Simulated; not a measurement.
All-electron atom: Hs4+ in [Rn] 5f14 6d4.

Calculated with a radial shooting solver on a logarithmic mesh with Libxc functionals: Dirac Kohn-Sham, AM05, spin-unpolarised, spherical densities, finite nucleus; open shells fill j = l - 1/2 first; Fermi nuclear charge, rms radius 5.97 fm (estimated from 0.836 A^(1/3) + 0.57 fm).

Energy parts (eV):
part                       energy
total                 -1165700.60
kinetic                1599796.14
electron-nucleus      -3165222.20
Hartree                 416924.59
exchange-correlation    -17199.13

Orbitals (lengths in bohr, moments of r in powers of bohr; <r^-3> diverges for s and p1/2; r(max) is where P^2 peaks):
\begin{tabular}{lrrrrrr}
orbital & occ. & eigenvalue (eV) & <r^-3> & <1/r> & <r> & r(max) \\ \hline
1s1/2 & 2 & -173400.5 & - & 169.7 & 0.01053 & 0.005815 \\
2s1/2 & 2 & -34643.35 & - & 44.87 & 0.04321 & 0.03717 \\
2p1/2 & 2 & -33700.02 & - & 45.26 & 0.03388 & 0.02482 \\
2p3/2 & 4 & -24878.65 & 64310 & 27.52 & 0.04655 & 0.03612 \\
3s1/2 & 2 & -9209.370 & - & 15.88 & 0.1139 & 0.1064 \\
3p1/2 & 2 & -8752.557 & - & 15.88 & 0.1057 & 0.09713 \\
3p3/2 & 4 & -6637.972 & 17160 & 11.15 & 0.1283 & 0.1191 \\
3d3/2 & 4 & -5919.037 & 3104 & 11.06 & 0.1095 & 0.09031 \\
3d5/2 & 6 & -5540.886 & 2132 & 10.30 & 0.1158 & 0.09580 \\
4s1/2 & 2 & -2598.094 & - & 6.782 & 0.2448 & 0.2356 \\
4p1/2 & 2 & -2377.610 & - & 6.698 & 0.2405 & 0.2300 \\
4p3/2 & 4 & -1784.020 & 4936 & 5.082 & 0.2824 & 0.2707 \\
4d3/2 & 4 & -1438.633 & 867.5 & 4.916 & 0.2742 & 0.2567 \\
4d5/2 & 6 & -1339.062 & 575.3 & 4.646 & 0.2857 & 0.2675 \\
4f5/2 & 6 & -884.3252 & 154.5 & 4.427 & 0.2655 & 0.2197 \\
4f7/2 & 8 & -855.4875 & 140.9 & 4.326 & 0.2709 & 0.2243 \\
5s1/2 & 2 & -675.1529 & - & 3.123 & 0.4880 & 0.4719 \\
5p1/2 & 2 & -578.7819 & - & 3.018 & 0.4977 & 0.4776 \\
5p3/2 & 4 & -413.5206 & 1365 & 2.389 & 0.5824 & 0.5557 \\
5d3/2 & 4 & -272.8131 & 212.9 & 2.180 & 0.6224 & 0.5784 \\
5d5/2 & 6 & -248.9673 & 138.0 & 2.067 & 0.6491 & 0.6014 \\
6s1/2 & 2 & -145.6811 & - & 1.349 & 1.026 & 0.9557 \\
6p1/2 & 2 & -113.1338 & - & 1.235 & 1.107 & 1.012 \\
5f5/2 & 6 & -86.6594 & 25.17 & 1.652 & 0.7915 & 0.6645 \\
5f7/2 & 8 & -82.1464 & 22.43 & 1.607 & 0.8117 & 0.6783 \\
6p3/2 & 4 & -81.9988 & 241.6 & 0.9729 & 1.339 & 1.212 \\
6d3/2 & 4 & -45.2084 & 24.21 & 0.7430 & 1.716 & 1.481 \\
6d5/2 & 0 & -42.5603 & 15.20 & 0.7026 & 1.803 & 1.558 \\
7s1/2 & 0 & -42.0233 & - & 0.5593 & 2.307 & 2.132 \\
7p1/2 & 0 & -33.6983 & - & 0.4932 & 2.601 & 2.390 \\
7p3/2 & 0 & -28.2074 & 45.91 & 0.4170 & 3.041 & 2.836 \\
6f5/2 & 0 & -17.5949 & 0.8579 & 0.3618 & 3.360 & 2.893 \\
6f7/2 & 0 & -17.4431 & 0.7992 & 0.3570 & 3.405 & 2.940 \\
\end{tabular}

The highest occupied level is 6d3/2 at -45.208 eV. The density falls to 0.001 e/bohr^3 at r = 3.37 bohr. The electron density at the nucleus is 2.452e+07 e/bohr^3. For comparison, the ionisation energy in NIST's Atomic Spectra Database is 51.2 eV (semi-empirical). In exact Kohn-Sham theory the highest level is minus the ionisation energy, but local and semilocal functionals leave it too shallow, through self-interaction and a potential that decays too fast; potentials with the right tail come closer.

Beside tabulated values, note that spin-unpolarised runs miss the spin-polarisation part of the exchange energy of open shells.

Timing: the calculation behind this took 0.22 s (wall time) on one thread of Arm Neoverse V2. The host was shared with other jobs.
